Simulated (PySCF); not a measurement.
CoH(CO)4, C4HCoO4 (singlet state).
Cartesian coordinates in Å at the PBE0-D3(BJ)/def2-SVP level; atoms count from 1:
```
atom  x, y, z in Å
Co1    0.0221   -0.0075    0.0672
H2     0.0115    0.0021    1.5370
C3     0.0393   -0.0153   -1.7212
O4     0.0448   -0.0233   -2.8588
C5     1.7692   -0.0035    0.3898
O6     2.8753   -0.0009    0.6661
C7    -0.8728    1.5001    0.3492
O8    -1.4497    2.4522    0.5943
C9    -0.8698   -1.5150    0.3633
O10   -1.4453   -2.4656    0.6175
```

The closed-shell ground state was solved at several levels (PySCF, density fitting, gas phase, non-relativistic).

```
                          level  basis functions  total energy (Eh)  HOMO (eV)  LUMO (eV)  gap (eV)  dipole (D)
B3LYP/pcSseg-1 (pcSseg-2 on Co)              214         -1836.8065      -7.43      -1.36      6.07        0.23
  PBE/pcSseg-1 (pcSseg-2 on Co)              214         -1836.1226      -6.47      -2.41      4.06        0.03
     PBE/pcJ-1 (pcSseg-1 on Co)              271         -1835.9861      -6.44      -2.40      4.04        0.00
 PBE0/pcSseg-1 (pcSseg-2 on Co)              214         -1836.0164      -7.69      -1.06      6.63        0.23
```

Question: What might B3LYP/def2-SVPD (214 basis functions) give for the same quantities?

Answer: Total energy -1836.2993 Eh, HOMO -7.49 eV, LUMO -1.46 eV, gap 6.03 eV, dipole 0.22 D.

Question: Over all these levels, which gives the widest orbital gap and which the narrowest?

Answer: PBE0/pcSseg-1 (pcSseg-2 on Co) (global hybrid, 25 % exact exchange) has the widest, 6.63 eV, and PBE/pcJ-1 (pcSseg-1 on Co) (GGA) the narrowest, 4.04 eV. Functional and basis both differ between the two, so the spread mixes both effects.

Question: In the pcSseg-1 (pcSseg-2 on Co) basis, how does the gap go with the fixed share of exact exchange?

Answer: PBE (0 %) 4.06 eV; B3LYP (20 %) 6.07 eV; PBE0 (25 %) 6.63 eV. Each rise in the share widens the gap here.

Question: How far do the dipole and the HOMO energy spread over the levels?

Answer: The dipole runs from 0.00 to 0.23 D (mean 0.14 D) and the HOMO from -7.69 to -6.44 eV.

Wall time of the runs with 10 atoms in the input: B3LYP/pcSseg-1 Co:pcSseg-2 NMR shielding, 1.7 min; TDDFT B3LYP/def2-SVPD, 2.8 min; PBE0/pcSseg-1 Co:pcSseg-2 NMR shielding, 2.9 min; PBE/pcJ-1 Co:pcSseg-1 indirect spin-spin coupling, 3.5 min; PBE/pcSseg-1 Co:pcSseg-2 NMR shielding, 7.9 min. They ran on one thread of Intel Xeon at 2.5 GHz. This isn't a like-for-like benchmark. The hosts were shared with other jobs.
